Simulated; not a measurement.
Species: the californium ion Cf26+. Configuration: [Xe] 4f14 5d4 (the NIST ground configuration). Calculated with a radial shooting solver on a logarithmic mesh with Libxc functionals: non-relativistic Kohn-Sham, LB94 model potential, spin-polarised, spherical densities, point nucleus; open shells are filled with parallel spins first (spin-orbit coupling, left out, can overturn this in heavy ions); relativity is left out, which matters for an element this heavy.

Radial electron density D(r) = 4 pi r^2 rho(r):

r (bohr)   D(r) (e/bohr)   spin D(r)
0.0005878          2.635  -0.0000178
0.0006788          3.453  -0.0000233
0.0007777          4.445  -0.0000300
0.000891           5.707  -0.0000385
0.001029           7.408  -0.0000500
0.001179           9.442  -0.0000637
0.001362           12.15  -0.0000819
0.00156            15.34   -0.000103
0.001787           19.26   -0.000130
0.002064           24.34   -0.000164
0.002365           30.12   -0.000203
0.002709           36.96   -0.000249
0.003129           45.42   -0.000306
0.003585           54.55   -0.000367
0.004107           64.69   -0.000434
0.004743           76.26   -0.000509
0.005434           87.59   -0.000578
0.006275           99.39   -0.000641
0.00719            109.6   -0.000672
0.008237           118.1   -0.000644
0.009513           124.5   -0.000481
0.0109             127.5  -0.0000688
0.01249            127.4    0.000848
0.01442            124.8     0.00292
0.01652            121.4     0.00691
0.01893            119.2      0.0147
0.02186            120.7      0.0305
0.02504            127.6      0.0580
0.02892            140.8       0.110
0.03314            156.9       0.192
0.03796            172.4       0.320
0.04384            182.9       0.521
0.05023            183.7       0.776
0.05755            176.1        1.08
0.06646            164.8        1.39
0.07614            158.7        1.57
0.08794            162.6        1.54
0.1007             173.4        1.22
0.1154             181.3       0.675
0.1333             175.5       0.132
0.1527             155.5      0.0457
0.175              132.7       0.652
0.2021             121.1        1.89
0.2315             126.2        2.93
0.2652             135.1        3.02
0.3063             130.2        1.83
0.3509             106.6       0.364
0.4053             73.38       0.126
0.4643             49.59        2.04
0.532              38.44        5.28
0.6144             33.63        8.02
0.7039             27.62        8.31
0.8064             18.50        6.43
0.9314             9.099        3.59
1.067              3.436        1.52
1.222             0.9374       0.465
1.412             0.1601      0.0897
1.617            0.01997      0.0125
1.868           0.001350    0.000945

D(r) has 4 maxima, at r = 0.0116, 0.0475, 0.118, 0.276 bohr, and minima at 0.0195, 0.0780, 0.205 bohr, inside which lie 1.90, 11.43, 31.21 electrons.

Cost: the run behind this needed 0.29 s of wall time on one thread (processor not recorded).
